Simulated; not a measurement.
Values are calculated unless marked as measured or tabulated.
All-electron atom: Bh IV in [Rn] 5f14 6d4. Code: a radial shooting solver on a logarithmic mesh with Libxc functionals. Model: scalar-relativistic Kohn-Sham, BLYP, spin-polarised, spherical densities, finite nucleus; open shells are filled with parallel spins first (spin-orbit coupling, left out, can overturn this in heavy ions); Fermi nuclear charge, rms radius 5.97 fm (estimated from 0.836 A^(1/3) + 0.57 fm).

Normalised radial functions P(r) = r R(r), r in bohr:

r         6p down
0.00116    0.0058
0.001572   0.0093
0.00213    0.0146
0.002864   0.0227
0.003882   0.0353
0.005261   0.0540
0.00713    0.0806
0.009585   0.1148
0.01299    0.1563
0.01761    0.1950
0.02386    0.2110
0.03208    0.1755
0.04348    0.0596
0.05892   -0.1232
0.07986   -0.2728
0.1074    -0.2279
0.1455     0.0738
0.1972     0.3745
0.2673     0.2382
0.3593    -0.2952
0.487     -0.5583
0.66      -0.0394
0.8945     0.7546
1.203      1.0472
1.63       0.7680
2.209      0.3424
2.994      0.0904
4.025      0.0131
5.455      0.0007

6p down: eigenvalue -70.899 eV, 4 radial nodes at r = 0.0484, 0.137, 0.308, 0.670 bohr, <r> = 1.31 bohr, 90 % of the charge inside 1.88 bohr.

Timing: the calculation behind this needed 0.3 s on one thread (processor not recorded).
